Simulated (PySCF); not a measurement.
PySCF job for (1Z)-1-chloro-2-fluorobuta-1,3-diene (C₄H₄ClF), SMILES C=C/C(F)=C/Cl, CAM-B3LYP/def2-TZVP. Coordinates come from a B3LYP-D3(BJ)/def2-SVP optimisation. The values are those of a single conformer.

```python
import numpy as np
from pyscf import gto, scf, dft, lo
from pyscf.data import radii
from pyscf.prop.polarizability import rks as pol

mol = gto.M(
    atom='''
    C    -0.01470149   -2.91527673    0.00000000
    C     0.67701226   -1.76593278    0.00000000
    C     0.05852238   -0.45031807    0.00000000
    F    -1.27935837   -0.43837297    0.00000000
    C     0.74368959    0.70754436    0.00000000
    Cl   -0.01568908    2.25557513    0.00000000
    H    -1.10693396   -2.91649026    0.00000000
    H     0.49645393   -3.88000272    0.00000000
    H     1.77087772   -1.77096933    0.00000000
    H     1.83340560    0.71194119    0.00000000
    ''',
    basis='def2-TZVP',
    charge=0,
    spin=0,
    symmetry=True,
    max_memory=1600,
    verbose=4,
)
mf = dft.RKS(mol, xc='cam-b3lyp').density_fit(auxbasis='def2-universal-jkfit')
mf.grids.level = 3
mf.conv_tol = 1e-10
mf.max_cycle = 100
mf.kernel()
mf.analyze()

dm = mf.make_rdm1()
dma, dmb = (dm[0], dm[1]) if dm.ndim == 3 else (dm / 2, dm / 2)
S, Zs, sl = mol.intor('int1e_ovlp'), mol.atom_charges(), mol.aoslice_by_atom()[:, 2:]
def atom_sum(d, blocks=sl):
    return np.array([d[p0:p1].sum() for p0, p1 in blocks])
pop = {'Mulliken': (atom_sum(np.diag(dma @ S)), atom_sum(np.diag(dmb @ S)))}
for name, c in (('lowdin', lo.orth_ao(mol, 'lowdin', pre_orth_ao=None)), ('meta_lowdin', lo.orth_ao(mol, 'meta_lowdin'))):
    c = S @ c
    pop[name] = (atom_sum(np.diag(c.T @ dma @ c)), atom_sum(np.diag(c.T @ dmb @ c)))
orbo = mf.mo_coeff[:, mf.mo_occ > 0]
c = S @ lo.vec_lowdin(lo.iao.iao(mol, orbo), S)
ref = lo.iao.reference_mol(mol).aoslice_by_atom()[:, 2:]
pop['IAO'] = (atom_sum(np.diag(c.T @ dma @ c), ref), atom_sum(np.diag(c.T @ dmb @ c), ref))
for name, (a, b) in pop.items():
    print(name, 'charges', (Zs - a - b).round(4), 'spin', (a - b).round(4))
PS, RS = (dma + dmb) @ S, (dma - dmb) @ S
mayer = np.array([[(PS[a:b, c:d] * PS[c:d, a:b].T + RS[a:b, c:d] * RS[c:d, a:b].T).sum() for c, d in sl] for a, b in sl])
c = S @ lo.orth_ao(mol, 'lowdin', pre_orth_ao=None)
wa, wb = c.T @ dma @ c, c.T @ dmb @ c
wiberg = np.array([[2 * (wa[a:b, e:f]**2 + wb[a:b, e:f]**2).sum() for e, f in sl] for a, b in sl])
for i in range(mol.natm):
    for j in range(i):
        if max(mayer[i, j], wiberg[i, j]) > 0.1:
            print(f'bond order {mol.atom_symbol(j)}{j + 1}-{mol.atom_symbol(i)}{i + 1}: Mayer {mayer[i, j]:.3f}, Wiberg (Lowdin) {wiberg[i, j]:.3f}')
# multipoles about the centre of nuclear charge
Zn = np.array([gto.charge(mol.atom_pure_symbol(i)) for i in range(mol.natm)])
O = Zn @ mol.atom_coords() / Zn.sum()
R = mol.atom_coords() - O
with mol.with_common_orig(O):
    r, rr = mol.intor('int1e_r'), mol.intor('int1e_rr').reshape(3, 3, mol.nao, mol.nao)
dip = (Zs @ R - np.einsum('xij,ij->x', r, dma + dmb)) * 2.541746473
q2 = np.einsum('a,ax,ay->xy', Zs, R, R) - np.einsum('xyij,ij->xy', rr, dma + dmb)
quad = (1.5 * q2 - 0.5 * np.trace(q2) * np.eye(3)) * 1.3450342
print('dipole / D', dip.round(4), 'traceless quadrupole (Buckingham) / D A', quad.round(4))
# charges fitted to the electrostatic potential on shells of 1.4 to 2.0 van der Waals radii
rv = radii.VDW[Zn]
leb = dft.LebedevGrid.MakeAngularGrid(50)[:, :3]
pts = np.vstack([p for s in (1.4, 1.6, 1.8, 2.0) for i in range(mol.natm) for p in [mol.atom_coord(i) + s * rv[i] * leb]
                 for p in [p[(np.linalg.norm(p[:, None] - mol.atom_coords(), axis=2) >= s * rv - 1e-6).all(1)]]])
A = 1 / np.linalg.norm(pts[:, None] - mol.atom_coords(), axis=2)
V = A @ Zs - np.hstack([np.einsum('gij,ij->g', mol.intor('int1e_grids', grids=p), dma + dmb) for p in np.array_split(pts, 40)])
n = mol.natm
esp = np.linalg.solve(np.block([[A.T @ A, np.ones((n, 1))], [np.ones((1, n)), np.zeros((1, 1))]]), np.r_[A.T @ V, mol.charge])[:n]
print('ESP charges', esp.round(4))
p = pol.Polarizability(mf)
p.max_cycle_cphf = 60
try:
    alpha = p.polarizability()
except RuntimeError as err:
    print('polarisability failed:', err)
```

Program output:

```
PySCF version 2.14.0

[INPUT] verbose = 4
[INPUT] num. atoms = 10
[INPUT] num. electrons = 54
[INPUT] charge = 0
[INPUT] spin (= nelec alpha-beta = 2S) = 0
[INPUT] symmetry True subgroup None
[INPUT] Mole.unit = angstrom
[INPUT] Symbol           X                Y                Z      unit          X                Y                Z       unit  Magmom
[INPUT]  1 C     -0.014701490000  -2.915276730000   0.000000000000 AA   -0.027781789723  -5.509074597018   0.000000000000 Bohr   0.0
[INPUT]  2 C      0.677012260000  -1.765932780000   0.000000000000 AA    1.279367754373  -3.337129308592   0.000000000000 Bohr   0.0
[INPUT]  3 C      0.058522380000  -0.450318070000   0.000000000000 AA    0.110591270358  -0.850977821243   0.000000000000 Bohr   0.0
[INPUT]  4 F     -1.279358370000  -0.438372970000   0.000000000000 AA   -2.417636934470  -0.828404853712   0.000000000000 Bohr   0.0
[INPUT]  5 C      0.743689590000   0.707544360000   0.000000000000 AA    1.405369646790   1.337065061381   0.000000000000 Bohr   0.0
[INPUT]  6 Cl    -0.015689080000   2.255575130000   0.000000000000 AA   -0.029648064346   4.262419249080   0.000000000000 Bohr   0.0
[INPUT]  7 H     -1.106933960000  -2.916490260000   0.000000000000 AA   -2.091802022380  -5.511367836362   0.000000000000 Bohr   0.0
[INPUT]  8 H      0.496453930000  -3.880002720000   0.000000000000 AA    0.938161961164  -7.332142503367   0.000000000000 Bohr   0.0
[INPUT]  9 H      1.770877720000  -1.770969330000   0.000000000000 AA    3.346473890894  -3.346647008704   0.000000000000 Bohr   0.0
[INPUT] 10 H      1.833405600000   0.711941190000   0.000000000000 AA    3.464634459244   1.345373865897   0.000000000000 Bohr   0.0

nuclear repulsion = 261.987103365662
point group symmetry = Cs
symmetry origin: [1.39979710e-09 1.39979733e-09 0.00000000e+00]
symmetry axis x: [1.00000000e+00 1.13533818e-10 0.00000000e+00]
symmetry axis y: [-1.13533818e-10  1.00000000e+00  0.00000000e+00]
symmetry axis z: [0. 0. 1.]
[...]
MO #192 (A' #132), energy= 4.92833471051658 occ= 0
MO #193 (A' #133), energy= 5.07589884587211 occ= 0
MO #194 (A' #134), energy= 5.21856430022903 occ= 0
MO #195 (A' #135), energy= 5.3910036468647 occ= 0
MO #196 (A" #61), energy= 6.92814808359925 occ= 0
MO #197 (A' #136), energy= 6.93704541003196 occ= 0
MO #198 (A" #62), energy= 7.04635825658746 occ= 0
MO #199 (A' #137), energy= 7.11057856550903 occ= 0
MO #200 (A" #63), energy= 7.29411779156452 occ= 0
MO #201 (A' #138), energy= 7.44594541247431 occ= 0
MO #202 (A' #139), energy= 7.58474921461413 occ= 0
MO #203 (A" #64), energy= 8.40335970060801 occ= 0
MO #204 (A' #140), energy= 8.5350370324505 occ= 0
MO #205 (A" #65), energy= 8.81876209676657 occ= 0
MO #206 (A' #141), energy= 9.0175507461956 occ= 0
MO #207 (A' #142), energy= 9.05117957483987 occ= 0
MO #208 (A" #66), energy= 10.7645198412165 occ= 0
MO #209 (A' #143), energy= 10.8138596059664 occ= 0
MO #210 (A' #144), energy= 11.317904956235 occ= 0
MO #211 (A' #145), energy= 22.0701348854575 occ= 0
MO #212 (A' #146), energy= 22.311497804455 occ= 0
MO #213 (A' #147), energy= 22.6576145931632 occ= 0
MO #214 (A' #148), energy= 22.9357529233157 occ= 0
MO #215 (A' #149), energy= 25.5855423041482 occ= 0
MO #216 (A' #150), energy= 57.2729201232475 occ= 0
 ** Mulliken pop on meta-lowdin orthogonal AOs  **
 ** Mulliken pop  **
pop of  0 C 1s            1.99989
pop of  0 C 2s            1.01905
pop of  0 C 3s            0.00362
pop of  0 C 4s            0.00053
pop of  0 C 5s            0.00006
pop of  0 C 2px           1.11654
pop of  0 C 2py           1.08811
pop of  0 C 2pz           0.98519
pop of  0 C 3px           0.00479
pop of  0 C 3py           0.00582
pop of  0 C 3pz           0.00507
pop of  0 C 4px           0.00036
pop of  0 C 4py           0.00090
pop of  0 C 4pz           0.00083
pop of  0 C 3dxy          0.00218
pop of  0 C 3dyz          0.00062
pop of  0 C 3dz^2         0.00219
pop of  0 C 3dxz          0.00023
pop of  0 C 3dx2-y2       0.00141
pop of  0 C 4dxy          0.00029
pop of  0 C 4dyz          0.00005
pop of  0 C 4dz^2         0.00004
pop of  0 C 4dxz          0.00002
pop of  0 C 4dx2-y2       0.00050
pop of  0 C 4f-3          0.00010
pop of  0 C 4f-2          0.00001
pop of  0 C 4f-1          0.00046
pop of  0 C 4f+0          0.00021
pop of  0 C 4f+1          0.00046
pop of  0 C 4f+2          0.00000
pop of  0 C 4f+3          0.00115
pop of  1 C 1s            1.99989
pop of  1 C 2s            0.97168
pop of  1 C 3s            0.00407
pop of  1 C 4s            0.00043
pop of  1 C 5s            0.00009
pop of  1 C 2px           1.09601
pop of  1 C 2py           1.01737
pop of  1 C 2pz           1.01130
pop of  1 C 3px           0.00483
pop of  1 C 3py           0.00567
pop of  1 C 3pz           0.00159
pop of  1 C 4px           0.00058
pop of  1 C 4py           0.00108
pop of  1 C 4pz           0.00019
pop of  1 C 3dxy          0.00209
pop of  1 C 3dyz          0.00140
pop of  1 C 3dz^2         0.00219
pop of  1 C 3dxz          0.00046
pop of  1 C 3dx2-y2       0.00113
pop of  1 C 4dxy          0.00040
pop of  1 C 4dyz          0.00005
pop of  1 C 4dz^2         0.00006
pop of  1 C 4dxz          0.00012
pop of  1 C 4dx2-y2       0.00079
pop of  1 C 4f-3          0.00021
pop of  1 C 4f-2          0.00008
pop of  1 C 4f-1          0.00052
pop of  1 C 4f+0          0.00032
pop of  1 C 4f+1          0.00055
pop of  1 C 4f+2          0.00006
pop of  1 C 4f+3          0.00119
pop of  2 C 1s            1.99989
pop of  2 C 2s            0.90950
pop of  2 C 3s            0.00632
pop of  2 C 4s            0.00066
pop of  2 C 5s            0.00017
pop of  2 C 2px           0.69900
pop of  2 C 2py           1.05058
pop of  2 C 2pz           1.00167
pop of  2 C 3px           0.01069
pop of  2 C 3py           0.00682
pop of  2 C 3pz           0.00115
pop of  2 C 4px           0.00059
pop of  2 C 4py           0.00118
pop of  2 C 4pz           0.00001
pop of  2 C 3dxy          0.00371
pop of  2 C 3dyz          0.00157
pop of  2 C 3dz^2         0.00182
pop of  2 C 3dxz          0.00447
pop of  2 C 3dx2-y2       0.00131
pop of  2 C 4dxy          0.00047
pop of  2 C 4dyz          0.00002
pop of  2 C 4dz^2         0.00011
pop of  2 C 4dxz          0.00013
pop of  2 C 4dx2-y2       0.00106
pop of  2 C 4f-3          0.00040
pop of  2 C 4f-2          0.00009
pop of  2 C 4f-1          0.00071
pop of  2 C 4f+0          0.00056
pop of  2 C 4f+1          0.00054
pop of  2 C 4f+2          0.00009
pop of  2 C 4f+3          0.00107
pop of  3 F 1s            1.99996
pop of  3 F 2s            1.82307
pop of  3 F 3s            0.00424
pop of  3 F 4s            0.00058
pop of  3 F 5s            0.00001
pop of  3 F 2px           1.53990
pop of  3 F 2py           1.96054
pop of  3 F 2pz           1.91745
pop of  3 F 3px           0.00131
pop of  3 F 3py           0.00420
pop of  3 F 3pz           0.00238
pop of  3 F 4px           0.00009
pop of  3 F 4py           0.00015
pop of  3 F 4pz           0.00012
pop of  3 F 3dxy          0.00126
pop of  3 F 3dyz          0.00005
pop of  3 F 3dz^2         0.00119
pop of  3 F 3dxz          0.00147
pop of  3 F 3dx2-y2       0.00329
pop of  3 F 4dxy          0.00013
pop of  3 F 4dyz          0.00002
pop of  3 F 4dz^2         0.00014
pop of  3 F 4dxz          0.00011
pop of  3 F 4dx2-y2       0.00033
pop of  3 F 4f-3          0.00006
pop of  3 F 4f-2          0.00000
pop of  3 F 4f-1          0.00000
pop of  3 F 4f+0          0.00003
pop of  3 F 4f+1          0.00008
pop of  3 F 4f+2          0.00005
pop of  3 F 4f+3          0.00014
pop of  4 C 1s            1.99989
pop of  4 C 2s            1.01033
pop of  4 C 3s            0.00508
pop of  4 C 4s            0.00109
pop of  4 C 5s            0.00010
pop of  4 C 2px           1.08651
pop of  4 C 2py           0.92114
pop of  4 C 2pz           1.11708
pop of  4 C 3px           0.00560
pop of  4 C 3py           0.00683
pop of  4 C 3pz           0.00362
pop of  4 C 4px           0.00089
pop of  4 C 4py           0.00140
pop of  4 C 4pz           0.00013
pop of  4 C 3dxy          0.00356
pop of  4 C 3dyz          0.00233
pop of  4 C 3dz^2         0.00292
pop of  4 C 3dxz          0.00055
pop of  4 C 3dx2-y2       0.00189
pop of  4 C 4dxy          0.00021
pop of  4 C 4dyz          0.00010
pop of  4 C 4dz^2         0.00010
pop of  4 C 4dxz          0.00010
pop of  4 C 4dx2-y2       0.00060
pop of  4 C 4f-3          0.00026
pop of  4 C 4f-2          0.00002
pop of  4 C 4f-1          0.00077
pop of  4 C 4f+0          0.00063
pop of  4 C 4f+1          0.00074
pop of  4 C 4f+2          0.00012
pop of  4 C 4f+3          0.00157
pop of  5 Cl 1s           1.99999
pop of  5 Cl 2s           1.99968
pop of  5 Cl 3s           1.85358
pop of  5 Cl 4s           0.00335
pop of  5 Cl 5s           0.00019
pop of  5 Cl 2px          1.99992
pop of  5 Cl 2py          1.99989
pop of  5 Cl 2pz          1.99992
pop of  5 Cl 3px          1.83313
pop of  5 Cl 3py          1.37407
pop of  5 Cl 3pz          1.92776
pop of  5 Cl 4px          0.00349
pop of  5 Cl 4py          0.00500
pop of  5 Cl 4pz          0.00182
pop of  5 Cl 5px          0.00015
pop of  5 Cl 5py          0.00039
pop of  5 Cl 5pz          0.00013
pop of  5 Cl 6px          0.00015
pop of  5 Cl 6py          0.00011
pop of  5 Cl 6pz          0.00006
pop of  5 Cl 3dxy         0.00546
pop of  5 Cl 3dyz         0.00437
pop of  5 Cl 3dz^2        0.00287
pop of  5 Cl 3dxz         0.00097
pop of  5 Cl 3dx2-y2      0.00443
pop of  5 Cl 4dxy         0.00030
pop of  5 Cl 4dyz         0.00004
pop of  5 Cl 4dz^2        0.00002
pop of  5 Cl 4dxz         0.00002
pop of  5 Cl 4dx2-y2      0.00031
pop of  5 Cl 4f-3         0.00021
pop of  5 Cl 4f-2         0.00011
pop of  5 Cl 4f-1         0.00022
pop of  5 Cl 4f+0         0.00010
pop of  5 Cl 4f+1         0.00006
pop of  5 Cl 4f+2         0.00007
pop of  5 Cl 4f+3         0.00041
pop of  6 H 1s            0.85785
pop of  6 H 2s            0.00522
pop of  6 H 3s            0.00274
pop of  6 H 2px           0.00086
pop of  6 H 2py           0.00007
pop of  6 H 2pz           0.00017
pop of  7 H 1s            0.86212
pop of  7 H 2s            0.00488
pop of  7 H 3s            0.00257
pop of  7 H 2px           0.00020
pop of  7 H 2py           0.00069
pop of  7 H 2pz           0.00018
pop of  8 H 1s            0.86507
pop of  8 H 2s            0.00476
pop of  8 H 3s            0.00256
pop of  8 H 2px           0.00083
pop of  8 H 2py           0.00011
pop of  8 H 2pz           0.00013
pop of  9 H 1s            0.84456
pop of  9 H 2s            0.00540
pop of  9 H 3s            0.00301
pop of  9 H 2px           0.00086
pop of  9 H 2py           0.00021
pop of  9 H 2pz           0.00024
 [note: PySCF takes these on meta-Lowdin orbitals]
 ** Mulliken atomic charges  **
charge of    0C =     -0.24068
charge of    1C =     -0.12641
charge of    2C =      0.29362
charge of    3F =     -0.26235
charge of    4C =     -0.17615
charge of    5Cl =     -0.02275
charge of    6H =      0.13309
charge of    7H =      0.12936
charge of    8H =      0.12655
charge of    9H =      0.14572
Dipole moment(X, Y, Z, Debye):  1.75032, -1.57078,  0.00000
Mulliken charges [-0.2751 -0.1741  0.2736 -0.1927 -0.1401 -0.0605  0.1463  0.1369  0.1295
  0.1562] spin [0. 0. 0. 0. 0. 0. 0. 0. 0. 0.]
lowdin charges [-0.1771 -0.179  -0.3281  0.2064 -0.4578  0.3804  0.1324  0.1288  0.1555
  0.1386] spin [0. 0. 0. 0. 0. 0. 0. 0. 0. 0.]
meta_lowdin charges [-0.2407 -0.1264  0.2936 -0.2623 -0.1762 -0.0228  0.1331  0.1294  0.1265
  0.1457] spin [0. 0. 0. 0. 0. 0. 0. 0. 0. 0.]
IAO charges [-0.2934 -0.1606  0.2998 -0.2703 -0.2269  0.0003  0.1618  0.1583  0.1562
  0.1747] spin [0. 0. 0. 0. 0. 0. 0. 0. 0. 0.]
bond order C1-C2: Mayer 1.842, Wiberg (Lowdin) 2.098
bond order C1-C3: Mayer -0.010, Wiberg (Lowdin) 0.245
bond order C2-C3: Mayer 1.046, Wiberg (Lowdin) 1.260
bond order C2-F4: Mayer -0.034, Wiberg (Lowdin) 0.108
bond order C3-F4: Mayer 1.072, Wiberg (Lowdin) 1.708
bond order C2-C5: Mayer 0.008, Wiberg (Lowdin) 0.235
bond order C3-C5: Mayer 1.755, Wiberg (Lowdin) 1.934
bond order F4-C5: Mayer 0.014, Wiberg (Lowdin) 0.165
bond order C3-Cl6: Mayer 0.049, Wiberg (Lowdin) 0.211
bond order C5-Cl6: Mayer 1.151, Wiberg (Lowdin) 1.740
bond order C1-H7: Mayer 0.959, Wiberg (Lowdin) 0.887
bond order C2-H7: Mayer 0.008, Wiberg (Lowdin) 0.112
bond order C1-H8: Mayer 0.973, Wiberg (Lowdin) 0.892
bond order C2-H8: Mayer -0.008, Wiberg (Lowdin) 0.118
bond order C1-H9: Mayer 0.009, Wiberg (Lowdin) 0.106
bond order C2-H9: Mayer 0.946, Wiberg (Lowdin) 0.816
bond order C3-H10: Mayer -0.017, Wiberg (Lowdin) 0.117
bond order C5-H10: Mayer 0.953, Wiberg (Lowdin) 0.863
dipole / D [ 1.7503 -1.5708  0.    ] traceless quadrupole (Buckingham) / D A [[ 2.3469 -0.637   0.    ]
 [-0.637   2.5992  0.    ]
 [ 0.      0.     -4.9462]]
ESP charges [-0.3938 -0.2359  0.4474 -0.1721 -0.4319 -0.0074  0.1975  0.1945  0.1674
  0.2344]
Isotropic polarizability 67.2176391561
Polarizability anisotropy 68.1355147469
```

The calculation finished and met its thresholds. The polarisabilities are in bohr³. The printed anisotropy uses only the diagonal of the tensor in this frame; it leaves out the xy element (7.30 bohr³), so it is slightly below the rotation-invariant value.

Cost: around 110 core-seconds (rough).
